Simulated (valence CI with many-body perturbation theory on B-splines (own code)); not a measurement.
# Level structure of Pa LXXXVI

Computed by valence CI with perturbative core correlation (CI+MBPT): four valence electrons over a frozen Dirac-Fock core [He], a basis of 11 s, 11 p, 10 d, 8 f, 5 g, 2 h functions for each j, with the one-electron correlation potential Σ1, the two-electron term Σ2, the three-electron term Σ3, Breit, model QED; selected CI, second order for the rest, scaled by the run's own slope (own B-spline code, finite nucleus).

The last digits are not significant, and no measured levels were compared; by estimate large intervals hold to a few tenths of a per cent, small ones and those within an open d or f shell to about a per cent. Among the levels kept, up to 960 cm⁻¹ of a level comes from second order outside the variational space, and about a tenth of that is noise between levels of different J, which matters for small intervals.

Levels 91 to 135 of 160, with energies above the lowest level, (2s^2 2p1/2^2) J=0. "Leading %" is the weight of the configuration and term that name the level; weights of strongly mixed levels are sums over their largest components and can fall short. In the jj column 3d3/2^4 stands for four electrons in 3d with j = 3/2. Lifetimes count E1, E2, E3, M1 and M2 decay at the calculated energies, and are blank where another channel may lead or the interval is too uncertain; long ones can be off by a factor of two.

```
No.  Configuration  Term  J  E (Ry)  Leading %    Second component      g  Lifetime                    Leading jj
 91      2s 2p2 3p   3D°  3  1675.8         47  31 % 2s 2p2 3p 3F°  1.156   1.24 fs   2s 2p1/2 2p3/2 3p3/2 (95 %)
 92      2s 2p2 3d    3D  3  1676.1         34   28 % 2s 2p2 3d 3F  1.204    238 as  2s 2p1/2 2p3/2 3d3/2 (100 %)
 93      2s 2p2 3d    3D  2  1676.8         35   17 % 2s 2p2 3d 5P  1.274    209 as  2s 2p1/2 2p3/2 3d3/2 (100 %)
 94      2s 2p2 3p   3P°  0  1677.1         79  20 % 2s 2p2 3p 1S°          6.55 fs  2s 2p1/2 2p3/2 3p3/2 (100 %)
 95      2s 2p2 3p   1D°  2  1677.4         43  20 % 2s 2p2 3p 3D°  1.081   1.75 fs   2s 2p1/2 2p3/2 3p3/2 (99 %)
 96      2s 2p2 3p   3S°  1  1677.6         34  26 % 2s 2p2 3p 3D°  1.365   1.54 fs   2s 2p1/2 2p3/2 3p3/2 (99 %)
 97      2s 2p2 3d    3P  1  1677.8         34   29 % 2s 2p2 3d 5P  1.683    198 as  2s 2p1/2 2p3/2 3d3/2 (100 %)
 98      2s 2p2 3p   3P°  1  1678.2         48  26 % 2s 2p2 3p 1P°  1.160   3.49 fs   2s 2p1/2 2p3/2 3p3/2 (96 %)
 99      2s 2p2 3d    3F  2  1682.5         68    9 % 2s 2p2 3d 3P  0.824   1.53 fs   2s 2p1/2 2p3/2 3d3/2 (99 %)
100      2s 2p2 3d    3G  3  1682.7         48   25 % 2s 2p2 3d 1F  0.869   2.54 fs  2s 2p1/2 2p3/2 3d3/2 (100 %)
101      2s 2p2 3d    3D  1  1683.3         38   23 % 2s 2p2 3d 1P  0.659    751 as   2s 2p1/2 2p3/2 3d3/2 (99 %)
102      2s 2p2 3d    3F  2  1684.8         31   20 % 2s 2p2 3d 1D  0.965    196 as   2s 2p1/2 2p3/2 3d3/2 (99 %)
103      2s 2p2 3d    3D  1  1684.8         48   21 % 2s 2p2 3d 3P  0.895    202 as   2s 2p1/2 2p3/2 3d3/2 (99 %)
104      2s 2p2 3d    3P  0  1685.7         78   22 % 2s 2p2 3d 1S           170 as   2s 2p1/2 2p3/2 3d3/2 (99 %)
105      2s 2p2 3d    5D  4  1691.0         44   37 % 2s 2p2 3d 5F  1.352   11.3 fs  2s 2p1/2 2p3/2 3d5/2 (100 %)
106      2s 2p2 3d    3P  2  1693.5         28   22 % 2s 2p2 3d 3F  1.301    322 as   2s 2p1/2 2p3/2 3d5/2 (99 %)
107      2s 2p2 3d    3F  3  1693.8         39   33 % 2s 2p2 3d 5P  1.296    203 as   2s 2p1/2 2p3/2 3d5/2 (99 %)
108      2s 2p2 3d    3G  5  1694.2         65   35 % 2s 2p2 3d 5F  1.226   1.20 ps  2s 2p1/2 2p3/2 3d5/2 (100 %)
109      2s 2p2 3d    3D  1  1695.6         45   22 % 2s 2p2 3d 3P  1.057    282 as   2s 2p1/2 2p3/2 3d5/2 (98 %)
110      2s 2p2 3d    3D  3  1696.5         58   19 % 2s 2p2 3d 1F  1.231    285 as   2s 2p1/2 2p3/2 3d5/2 (99 %)
111      2s 2p2 3d    3F  4  1696.8         60   20 % 2s 2p2 3d 1G  1.192    217 as   2s 2p1/2 2p3/2 3d5/2 (99 %)
112      2s 2p2 3d    1D  2  1697.3         36   21 % 2s 2p2 3d 3P  1.131    315 as   2s 2p1/2 2p3/2 3d5/2 (98 %)
113      2s 2p2 3d    1P  1  1698.6         40   33 % 2s 2p2 3d 3D  0.955    277 as   2s 2p1/2 2p3/2 3d5/2 (97 %)
114      2s 2p2 3d    3P  0  1699.4         54   42 % 2s 2p2 3d 1S           256 as   2s 2p1/2 2p3/2 3d5/2 (98 %)
115      2s2 2p 4s   3P°  0  1701.4        100                              2.26 fs         2s^2 2p1/2 4s (100 %)
116      2s2 2p 4s   3P°  1  1701.6         66  33 % 2s2 2p 4s 1P°  1.284   1.98 fs         2s^2 2p1/2 4s (100 %)
117      2s 2p2 3d    3D  3  1702.5         40   23 % 2s 2p2 3d 3F  1.232    960 as   2s 2p1/2 2p3/2 3d5/2 (90 %)
118      2s 2p2 3d    3F  4  1703.0         47   30 % 2s 2p2 3d 3G  1.099    739 as  2s 2p1/2 2p3/2 3d5/2 (100 %)
119      2s 2p2 3d    3P  2  1704.4         50   17 % 2s 2p2 3d 3D  1.226    191 as   2s 2p1/2 2p3/2 3d5/2 (96 %)
120      2s 2p2 3d    1F  3  1704.4         43   33 % 2s 2p2 3d 3F  1.064    196 as   2s 2p1/2 2p3/2 3d5/2 (98 %)
121      2s 2p2 3d    3P  1  1704.5         41   25 % 2s 2p2 3d 3S  1.414    282 as   2s 2p1/2 2p3/2 3d5/2 (97 %)
122      2s 2p2 3d    3D  2  1704.9         42   27 % 2s 2p2 3d 1D  1.097    271 as  2s 2p1/2 2p3/2 3d5/2 (100 %)
123      2s2 2p 4p    3D  1  1705.2         73   22 % 2s2 2p 4p 1P  0.620   3.22 fs       2s^2 2p1/2 4p1/2 (99 %)
124         2p3 3p    3P  1  1706.1         32      25 % 2p3 3p 1P  1.291    965 as    2p1/2^2 2p3/2 3p3/2 (93 %)
125         2p3 3p    3D  3  1706.2         44      20 % 2p3 3p 5P  1.283   1.07 fs    2p1/2^2 2p3/2 3p3/2 (87 %)
126      2s2 2p 4p    3P  0  1706.8         67   33 % 2s2 2p 4p 1S          3.42 fs      2s^2 2p1/2 4p1/2 (100 %)
127         2p3 3p    3P  2  1709.0         43      16 % 2p3 3p 1D  1.288    890 as    2p1/2^2 2p3/2 3p3/2 (94 %)
128         2p3 3p    3P  0  1711.5         66      31 % 2p3 3p 1S          1.15 fs    2p1/2^2 2p3/2 3p3/2 (97 %)
129         2p3 3d   3D°  2  1713.0         33     19 % 2p3 3d 3F°  1.019   1.79 fs    2p1/2^2 2p3/2 3d3/2 (99 %)
130         2p3 3d   3F°  3  1713.7         27     22 % 2p3 3d 3G°  1.038   3.49 fs    2p1/2^2 2p3/2 3d3/2 (99 %)
131         2p3 3d   3D°  1  1714.2         36     27 % 2p3 3d 3P°  1.041    850 as    2p1/2^2 2p3/2 3d3/2 (99 %)
132         2p3 3d   3P°  0  1714.8         65     23 % 2p3 3d 5D°          6.02 fs    2p1/2^2 2p3/2 3d3/2 (99 %)
133      2s 2p2 4s    5P  1  1730.8         39   32 % 2s 2p2 4s 3S  1.966   2.29 fs          2s 2p1/2^2 4s (99 %)
134      2s 2p2 4s    3P  0  1732.1         67   32 % 2s 2p2 4s 1S          1.97 fs          2s 2p1/2^2 4s (99 %)
135         2p3 3d   3F°  4  1732.7         52     23 % 2p3 3d 5D°  1.218   9.07 fs    2p1/2^2 2p3/2 3d5/2 (99 %)
```

The calculation behind this took 95 s of wall time on one thread of Arm Neoverse V1. The host was shared with other jobs, which can slow a run.
